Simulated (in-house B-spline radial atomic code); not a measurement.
**RPA and G0W0 on LDA VWN5: Fr V (Fr4+)**

Configuration [Xe] 4f14 5d10 6s2 6p3, highest spin, mean-field start LDA VWN5. Computed with a B-spline radial code for spherical atoms: all electrons, scalar-relativistic (spin-free one-electron X2C), finite nucleus, each spin shell either full or empty, empty states to l = 9 with an (l + 1/2)⁻⁴ tail; G0W0 by contour deformation at full frequency.

Without the two-electron picture change, the correlation of inner shells comes somewhat too large for so heavy an element.

Spin-orbit coupling, left out, splits p levels strongly here.

Command:
```bash
python run_gw.py task.json out
```
Settings (radii: box in bohr, nucleus in fm):
```
Z                        87
electrons                83
configuration            [Xe] 4f14 5d10 6s2 6p3
hamiltonian              x2c
method                   lda,vwn
lmax                     9
rms_radius               5.6951
spin_polarised           True
box_radius               11.96
intervals                67
```

Run time, properties included: 16 s on 1 thread of Arm Neoverse N1, with other jobs on the host.

Energies (hartree):

```json
{"term": "mean-field total", "value": "-24247.63461"}
{"term": "Hartree-Fock functional on these orbitals", "value": "-24255.04367"}
{"term": "direct second order", "value": "-8.5523"}
{"term": "second-order exchange", "value": "2.1119"}
{"term": "SOSEX correction", "value": "1.9968"}
```

What is the RPA correlation energy, and what remains with SOSEX?

RPA gives -7.5579 hartree (-2.48 eV per electron); RPA + SOSEX gives -5.5611, and the second-order doubles -6.4405 hartree (no singles). RPA lacks exchange-type terms and so overcorrelates at short range.

Quasi-particle levels (eV):

```csv
level,occupied,mean field,Σx - vxc,Σc,QP weight,G0W0
6p up,yes,-48.74,-5.06,?,?,?
6s down,yes,-64.93,-2.58,-2.72,0.949,-70.23
5d down,yes,-97.28,-10.70,1.05,0.884,-106.93
6p down,no,-46.42,7.61,-2.75,0.943,-41.56
```

G0W0 = mean field + (Σx - vxc) + Σc, with Σc (partial-wave tail included) taken at the quasi-particle energy. Only the outer levels were computed. Levels of low weight are left out.

Where does G0W0 put 6p up?

At -54.51 eV, with Σc = -0.70 eV and a quasi-particle weight of 0.945. The tabulated removal energy is 50 ± 1.9 eV (NIST, tabulated theory); the calculation leaves out spin-orbit coupling, Breit and QED terms, and what these don't explain is the method's own error.
